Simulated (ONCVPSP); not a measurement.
**LDA (Perdew-Wang 92) ONCV dataset for Cd, fully relativistic all-electron reference.**

Input for ONCVPSP 4.0.1:

```
# ATOM AND REFERENCE CONFIGURATION
# atsym  z   nc   nv     iexc    psfile
  Cd 48.00    8    2  -001012      upf
#
#   n    l    f
    1    0    2.00
    2    0    2.00
    2    1    6.00
    3    0    2.00
    3    1    6.00
    3    2   10.00
    4    0    2.00
    4    1    6.00
    4    2   10.00
    5    0    2.00
#
# PSEUDOPOTENTIAL AND OPTIMIZATION
# lmax
    2
#
#   l,   rc,      ep,       ncon, nbas, qcut
    0    2.00    0.00    4    8    3.70
    1    2.20    0.12    5    8    3.10
    2    1.25    0.00    4    8    9.20
#
# LOCAL POTENTIAL
# lloc, lpopt,  rc(5),   dvloc0
    4    1    0.90    0.00
#
# VANDERBILT-KLEINMAN-BYLANDER PROJECTORs
# l, nproj, debl
    0    1    1.00
    1    1    2.90
    2    2    0.80
#
# MODEL CORE CHARGE
# icmod, fcfact, rcfact
    3    2.25    1.30
#
# LOG DERIVATIVE ANALYSIS
# epsh1, epsh2, depsh
   -2.00    5.00    0.02
#
# OUTPUT GRID
# rlmax, drl
    6.00    0.01
#
# TEST CONFIGURATIONS
# ncnf
    4
# nvcnf
#   n    l    f
    2
    4    2   10.00
    5    0    1.00
#
    2
    4    2   10.00
    5    0    0.00
#
    2
    4    2    9.00
    5    0    0.00
#
    3
    4    2   10.00
    5    0    0.00
    5    1    2.00
#
```

Command:

```bash
oncvpspr.x < Cd.dat > Cd.out
```

Output (shortened: citation, most of the input echo, consistency checks and plot data are left out):

```
ONCVPSP  (Optimized Norm-Conservinng Vanderbilt PSeudopotential)
relativistic version 4.0.1

#   n    l    f        energy (Ha)
    1    0    2.00    -9.7302113D+02
    2    0    2.00    -1.4445168D+02
    2    1    6.00    -1.2749277D+02    -1.3455512D+02
    3    0    2.00    -2.6905967D+01
    3    1    6.00    -2.1673672D+01    -2.2934925D+01
    3    2   10.00    -1.4362187D+01    -1.4618770D+01
    4    0    2.00    -3.8872756D+00
    4    1    6.00    -2.3933780D+00    -2.6102774D+00
    4    2   10.00    -4.2699638D-01    -4.5280515D-01
    5    0    2.00    -2.1884925D-01

Reference configufation results
  iterations    25
  all-electron total energy (Ha)   -5.59099025D+03

Begin loop to  construct optimized pseudo wave functions
and semi-local pseudopoentials for all angular momenta

Calculating optimized projector #   1

 for l=   0

    Fraction of norm inside rc  0.212008
    Optimizing pswf for qcut=   3.70 a_B^-1,  ecut=   6.84 Ha
    Residual kinetic energy error=  7.37D-05 Ha
 ERROR pspot:  first pseudo wave function has node,          program will stop
 ERROR pspot: try changing psp parameters for this l
```

The run stopped because the optimised pseudo-wave of the first projector has a node, so the radial equation cannot be inverted for a potential.

The run took about 0.39 s on one core of a shared server CPU.
